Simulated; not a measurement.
Consider the formal exchange of groups at a B–Cl bond: `CB(Cl)O[SiH3]` + CH₄ → `CB(C)O[SiH3]` + HCl.

Computed with an electronic-structure code on PBE0-D4/def2-TZVP structures; ΔE is electronic, products minus reactants. CCSD(T)/CBS is the MP2 limit (def2-TZVPP, def2-QZVPP) plus CCSD(T) − MP2 in def2-TZVPP, frozen cores. This one scheme is used for every species. Functionals use def2-TZVPP. HSE06 is defined as in plane-wave codes. One conformer a species, not always the lowest.

`CB(Cl)O[SiH3]`:

```xyz
11

C    -0.240   -0.380    2.028
B    -0.203    0.234    0.597
Cl   -0.804    1.903    0.352
O     0.260   -0.434   -0.472
Si    0.403   -0.016   -2.077
H    -1.265   -0.389    2.412
H     0.155   -1.396    2.049
H     0.334    0.239    2.724
H     0.990   -1.199   -2.747
H    -0.932    0.285   -2.645
H     1.303    1.153   -2.221
```

CH₄:

Cartesian coordinates in Å:
```
C 0.000 0.000 0.000
H 0.023 0.807 0.732
H 1.005 -0.170 -0.386
H -0.663 0.273 -0.821
H -0.365 -0.910 0.474
```

`CB(C)O[SiH3]`:

Z-matrix (Å, degrees):
```
C
B 1 1.576
H 1 1.095 2 113.5
H 1 1.092 2 113.1 3 -124.2
H 1 1.098 2 108.4 3 117.9
C 2 1.568 1 122.1 3 145.2
O 2 1.368 1 120.1 3 -35.4
H 6 1.091 2 113.4 1 167.4
H 6 1.094 2 111.7 1 43.5
H 6 1.098 2 108.8 1 -72.5
Si 7 1.649 2 132.7 1 1.4
H 11 1.486 7 110.7 2 -57.9
H 11 1.486 7 110.6 2 63.0
H 11 1.481 7 107.2 2 -177.5
```

HCl:

```xyz
2

Cl    0.144    0.450    0.431
H    -0.144   -0.450   -0.431
```

```tsv
level	ΔE (kJ/mol)	difference from CCSD(T)/CBS
BLYP-D4	106.5	3.0
r2SCAN-D4	108.5	5.0
r2SCANh-D4	108.0	4.5
ωB97M-V	104.6	1.1
PBE-QIDH	106.3	2.8
BLYP	107.3	3.8
HSE06	105.0	1.5
BHLYP	106.3	2.8
RPA@PBE/def2-TZVPP	99.9	-3.6
HF/def2-SVP	117.1	13.6
MP2/def2-SVP	118.6	15.1
MP2/def2-TZVPP	108.1	4.6
SCS-MP2/def2-TZVPP	106.7	3.2
CCSD/def2-TZVPP	101.2	-2.3
HF/CBS(def2)	107.7	4.2
MP2/CBS(def2)	109.0	5.5
CCSD(T)/CBS	103.5	0
```

Question: What do rigid-rotor, harmonic-oscillator terms from PBE0-D4/def2-TZVP frequencies (298.15 K, 1 bar) make of the CCSD(T)/CBS value? (Best estimate.)

Answer: The calculation gave: ΔZPE = -8.1 kJ/mol, ΔH = +96.5 kJ/mol, ΔS = 16 J/(mol·K), ΔG = +91.7 kJ/mol. Modes under 50 cm⁻¹ make the entropy rough.

Largest T1 diagnostic among the species: 0.012.

Leaving LDA and LC-ωPBE aside and taking each functional with its dispersion term where it has one, the values, not all of them listed here, spread over 5.0 kJ/mol, from CAM-B3LYP-D4 to r2SCAN-D4. LDA lies −4.5 kJ/mol from PBE without D4. At CCSD(T), def2-SVP lies +11.1 kJ/mol from the extrapolated value and def2-TZVPP −0.9 kJ/mol.

CCSD(T)/CBS has its own doubt, a few kJ/mol and more with outer-core shells, so smaller differences from it don't rank the levels.

Wall times of runs on species here (2 to 14 atoms): BLYP-D4/def2-TZVPP single point (4 runs), 0.2 to 4.3 s each on 2 to 4 threads; CCSD(T)/def2-QZVPP single point (2 runs), 0.95 to 4.8 s each on 2 threads; r2SCAN-D4/def2-TZVPP single point (4 runs), 0.6 to 9 s each on 2 to 4 threads; B97M-V/def2-TZVPP single point (4 runs), 0.7 to 18 s each on 2 to 4 threads; PBE0-D4/def2-TZVP relaxation (4 runs), 0.65 s to 5 min each on 2 to 4 threads; CCSD(T)/def2-TZVPP single point (4 runs), 0.25 s to 7.3 min each on 2 to 4 threads. The processor wasn't recorded. The program was a development build.
